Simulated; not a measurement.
Reaction (ligand exchange at the Sn–S bond): `CC[S][SnH3]` + ethanol → `CC[O][SnH3]` + `CCS`

Isolated molecules relaxed with PBE0-D4/def2-TZVP; ΔE leaves out vibrations. CCSD(T)/CBS is the MP2 limit (def2-TZVPP, def2-QZVPP) plus CCSD(T) − MP2 in def2-TZVPP, frozen cores. DFT in def2-TZVPP. B3LYP here is the variant with VWN-RPA as its local correlation; programs differ in this. def2 core potentials past Kr. For Sn outer-core shells are correlated without core-valence functions, which leaves a few kJ/mol of doubt a bond. Each species was taken in one conformer, which may not be the lowest.

| level | ΔE (kcal/mol) | difference from CCSD(T)/CBS |
| --- | --- | --- |
| PBE-D4 | 10.8 | 1.1 |
| B3LYP-D4 | 9.5 | -0.2 |
| ωB97X-V | 8.9 | -0.8 |
| ωB97M-V | 9.8 | 0.1 |
| r2SCAN | 9.6 | -0.1 |
| PBE0 | 11.1 | 1.4 |
| B3LYP | 8.4 | -1.3 |
| HF/def2-TZVPP | 8.3 | -1.4 |
| MP2/def2-TZVPP | 10.0 | 0.3 |
| SCS-MP2/def2-TZVPP | 8.6 | -1.1 |
| CCSD/def2-TZVPP | 9.0 | -0.7 |
| CCSD(T)/def2-TZVPP | 9.2 | -0.5 |
| HF/def2-QZVPP | 7.9 | -1.8 |
| MP2/def2-QZVPP | 10.2 | 0.5 |
| MP2/CBS(def2) | 10.6 | 0.9 |
| CCSD/CBS(def2) | 9.6 | -0.1 |
| CCSD(T)/CBS | 9.7 | 0 |

Largest T1 diagnostic among the species: 0.013.

The D4 term adds +1.1 kcal/mol with B3LYP and +0.6 kcal/mol with PBE0; it sums over pairs of atoms, weighted by their polarisabilities, and B3LYP, whose exchange is more repulsive, gets the larger term. In def2-TZVPP, CCSD(T) changes the Hartree–Fock value by +0.9 kcal/mol (the triples alone add +0.2 kcal/mol) and MP2 changes it by +1.7 kcal/mol.

CCSD(T)/CBS has its own doubt, a few kJ/mol and more with outer-core shells, so smaller differences from it don't rank the levels.

Wall-clock times of runs on species here (9 to 12 atoms): PBE-D4/def2-TZVPP single point (4 runs), 1.7 to 3.3 s each; B97M-V/def2-TZVPP single point (3 runs), 3.8 to 12 s each; PBE0-D4/def2-TZVP relaxation (4 runs), 11 to 32 s each; CCSD(T)/def2-TZVPP single point (4 runs), 15 s to 4.6 min each. They ran on 2 to 4 threads of Arm Neoverse V1 or Intel Xeon Platinum 8259CL (where recorded). Some hosts were shared with other jobs. The program was a development build.
